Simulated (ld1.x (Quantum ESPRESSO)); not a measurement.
## Pseudopotential generation for holmium (Ho): TM, PBEsol, scalar-relativistic.

```json
{
  "Element": "holmium",
  "Generator": "ld1.x (Quantum ESPRESSO) 7.5",
  "Type": "norm-conserving Troullier–Martins (Kleinman–Bylander form)",
  "Functional": "PBEsol",
  "Relativity": "scalar-relativistic",
  "Frozen core": "[Kr]",
  "Valence charge": "31",
  "Reference configuration": "4d10 4f11 5s2 5p6 5d0 6s2 6p0",
  "Partial waves": "5s (bound): rc 1.40 bohr; 5p (bound): rc 0.50 bohr; 4d (bound): rc 0.65 bohr; 4f (bound): rc 1.40 bohr",
  "Local potential": "all-electron potential smoothed inside 0.55 bohr (lloc = -1)",
  "Core correction": "none"
}
```

Occupied shells without a wave of their own: 6s. They enter only through the test configuration that unscreens the potential.

All-electron outer shells of the reference configuration (PBEsol, scalar-relativistic, ld1.x):

```json
{"shell": "4s", "level (eV)": "-409.06", "outermost node (bohr)": "0.27", "outermost maximum (bohr)": "0.48"}
{"shell": "4p", "level (eV)": "-302.67", "outermost node (bohr)": "0.27", "outermost maximum (bohr)": "0.51"}
{"shell": "4d", "level (eV)": "-159.03", "outermost node (bohr)": "0.25", "outermost maximum (bohr)": "0.53"}
{"shell": "5s", "level (eV)": "-50.42", "outermost node (bohr)": "0.61", "outermost maximum (bohr)": "1.13"}
{"shell": "5p", "level (eV)": "-25.90", "outermost node (bohr)": "0.66", "outermost maximum (bohr)": "1.29"}
{"shell": "6s", "level (eV)": "-3.81", "outermost node (bohr)": "1.54", "outermost maximum (bohr)": "3.43"}
{"shell": "4f", "level (eV)": "-3.19", "outermost node (bohr)": "–", "outermost maximum (bohr)": "0.53"}
{"shell": "6p", "level (eV)": "-1.13", "outermost node (bohr)": "1.90", "outermost maximum (bohr)": "4.75"}
{"shell": "5d", "level (eV)": "-1.06", "outermost node (bohr)": "0.75", "outermost maximum (bohr)": "2.11"}
```

Q: Does the generator finish with these settings?

A: No. ld1.x (Quantum ESPRESSO) 7.5 stopped with "run_pseudo: Errors in PS-KS equation": the pseudo-atom solver did not find the valence states with the expected number of nodes, which is the usual sign of a ghost state. The 5p radius of 0.50 bohr lies inside the outermost node of the all-electron wave at 0.66 bohr. Before that it printed "Warning: n=2, l=1 expected 0 nodes, found 1".

Cost: the calculation behind this lasted 0.48 s of wall time on one thread (processor not recorded).
